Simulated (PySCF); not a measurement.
**Simulated absorption spectrum**

Compound: C7H8P2.
Atom-mapped SMILES: `[H]/[P:1]=[P:2]/[CH2:3][c:4]1[cH:5][cH:6][cH:7][cH:8][cH:9]1` (hydrogens: H10 on P1; H11, H12 on C3; H13 on C5; H14 on C6; H15 on C7; H16 on C8; H17 on C9)

Cartesian coordinates in Å at the PBE0-D3(BJ)/def2-SVP level; atoms count from 1:
```
atom  x, y, z in Å
P1     3.8149   -0.5519    0.3372
P2     2.4832   -0.2014   -1.1492
C3     1.0775   -1.3224   -0.6067
C4    -0.0790   -0.4637   -0.1755
C5    -0.1697   -0.0083    1.1460
C6    -1.2195    0.8149    1.5437
C7    -2.1912    1.2068    0.6233
C8    -2.1049    0.7701   -0.6974
C9    -1.0556   -0.0569   -1.0924
H10    4.7763    0.3801   -0.1768
H11    1.4038   -1.9922    0.2036
H12    0.7978   -1.9420   -1.4733
H13    0.5972   -0.3034    1.8679
H14   -1.2791    1.1542    2.5807
H15   -3.0144    1.8535    0.9354
H16   -2.8609    1.0726   -1.4259
H17   -0.9940   -0.3983   -2.1294
```

Theory: TDDFT wB97X-D/def2-SVPD, vertical, gas phase, core orbitals frozen in the response (PySCF).

Each state is given a Gaussian of 0.4 eV full width at half maximum, with ε(max) = 2.175×10⁸ f / Δν̃ (Δν̃ the width in cm⁻¹). The width is an assumption, not a result. The curve ends short of the highest state used, and states not computed would add to its high-energy end.

E (eV), ε (L mol⁻¹ cm⁻¹) and a bar:
```
     2.60          0 
     2.68          1 
     2.75          3 
     2.83          8 
     2.91         21 
     2.99         41 
     3.07         65 
     3.15         82 
     3.23         83 
     3.31         68 
     3.39         44 
     3.47         25 
     3.55         21 
     3.63         57 
     3.71        213 #
     3.79        671 ###
     3.87       1694 #######
     3.95       3431 #############
     4.03       5572 ######################
     4.11       7282 ############################
     4.18       7753 ##############################
     4.26       7020 ###########################
     4.34       5677 ######################
     4.42       4691 ##################
     4.50       4367 #################
     4.58       4246 ################
     4.66       3761 ###############
     4.74       2826 ###########
     4.82       1797 #######
     4.90       1037 ####
     4.98        630 ##
     5.06        453 ##
     5.14        381 #
     5.22        381 #
     5.30        471 ##
     5.38        635 ##
     5.46        807 ###
     5.53        932 ####
     5.61       1123 ####
     5.69       1580 ######
     5.77       2493 ##########
     5.85       3729 ##############
     5.93       4758 ##################
     6.01       4995 ###################
```

Question: Locate the maxima and give the states behind the curve.

Answer: 388 nm (3.20 eV), ε about 85, made up of S1 (100%); 297 nm (4.17 eV), ε about 7800, made up of S2 (98%); 207 nm (5.99 eV), ε about 5000, made up of S7 (96%) (ε in L mol⁻¹ cm⁻¹; maxima over ε = 5, shares over 10%). The states used: S1 3.20 eV (f 0.0013); S2 4.16 eV (f 0.113); S3 4.60 eV (f 0.058); S4 5.04 eV (f 0.0050); S5 5.49 eV (f 0.0080); S6 5.58 eV (f 0.0041); S7 5.98 eV (f 0.072); S8 6.14 eV (f 0.0037); S9 6.42 eV (f 0.0035); S10 6.61 eV (f 0.143).

Question: On this curve, what absorbance would a 10⁻⁵ mol/L sample give at 248 nm over a 1 cm path?

Answer: 248 nm is 4.999 eV, where ε is about 570 L mol⁻¹ cm⁻¹, so A = ε c l ≈ 0.0057 (Beer–Lambert, with the gas-phase spectrum and the assumed width).

Question: Coming from long wavelengths, where does ε first pass 100 L mol⁻¹ cm⁻¹?

Answer: At about 338 nm (3.66 eV), 0.47 eV above S1.

Question: What would ε be at 4.17 eV, the highest of these maxima, with half the width (0.2 eV)?

Answer: About 15200 L mol⁻¹ cm⁻¹ against 7760, a factor of about 1.95; a lone state at its own centre would give exactly 2.

All these states lie below the vertical ionisation energy of 8.67 eV (ΔSCF).

One conformer stands for the species.

Time and hardware: the TDDFT wB97X-D/def2-SVPD run behind this (17 atoms in its input) took 8.5 min of wall time on one thread of Arm Neoverse V1, with a peak memory of 1.2 GiB. The host was shared, so the time is rough.
